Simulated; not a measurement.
Bk, 97 electrons, occupied as [Xe] 4f14 5d10 5f9 6s1 6p6 7s2 7p1 (not the ground configuration). All-electron calculation, scalar-relativistic Kohn-Sham, PBE, spin-polarised, spherical densities, finite nucleus; open shells are filled with parallel spins first (spin-orbit coupling, left out, can overturn this in heavy ions); Fermi nuclear charge, rms radius 5.82 fm (estimated from 0.836 A^(1/3) + 0.57 fm). Program: a radial shooting solver on a logarithmic mesh with Libxc functionals.

Radial electron density D(r) = 4 pi r^2 rho(r):

r (bohr),D(r) (e/bohr),spin D(r)
0.0008483,23.86,0.00529
0.001004,29.40,0.00647
0.001178,35.66,0.00777
0.001393,43.38,0.00933
0.001648,52.33,0.0111
0.001934,62.02,0.0129
0.002288,73.34,0.0148
0.002706,85.59,0.0168
0.003176,97.77,0.0184
0.003757,110.5,0.0197
0.004409,121.8,0.0202
0.005215,131.9,0.0198
0.006169,139.1,0.0181
0.007239,142.4,0.0151
0.008564,141.9,0.0109
0.01013,137.6,0.00629
0.01189,131.5,0.00261
0.01406,125.9,0.00128
0.01664,124.6,0.00442
0.01952,130.4,0.0125
0.02309,144.8,0.0253
0.02732,165.1,0.0383
0.03206,183.5,0.0443
0.03792,193.5,0.0378
0.04486,188.8,0.0190
0.05264,173.2,0.00251
0.06227,157.0,0.0120
0.07367,154.8,0.0731
0.08645,168.6,0.183
0.1023,185.8,0.334
0.12,185.0,0.508
0.142,159.5,0.755
0.1679,128.6,1.09
0.1971,119.0,1.39
0.2331,131.2,1.41
0.2758,138.7,0.963
0.3236,120.7,0.348
0.3828,84.46,0.0880
0.4528,56.64,0.583
0.5314,47.82,1.63
0.6286,46.46,3.00
0.7436,40.99,4.40
0.8727,31.57,5.45
1.032,22.45,5.77
1.221,16.31,5.04
1.433,12.07,3.65
1.695,8.143,2.08
2.005,4.863,0.948
2.353,2.782,0.394
2.784,1.656,0.201
3.267,1.181,0.195
3.864,0.8951,0.234
4.571,0.6343,0.243
5.364,0.3997,0.204
6.346,0.2096,0.136
7.507,0.09405,0.0734
8.809,0.03813,0.0337
10.42,0.01233,0.0117
12.33,0.003078,0.00302
14.47,0.0006046,0.000601

D(r) has 4 maxima, at r = 0.00772, 0.0392, 0.111, 0.269 bohr, and minima at 0.0159, 0.0691, 0.192 bohr, inside which lie 1.82, 10.76, 30.16 electrons.

Cost: the calculation behind this took 0.35 s on one thread (processor not recorded).
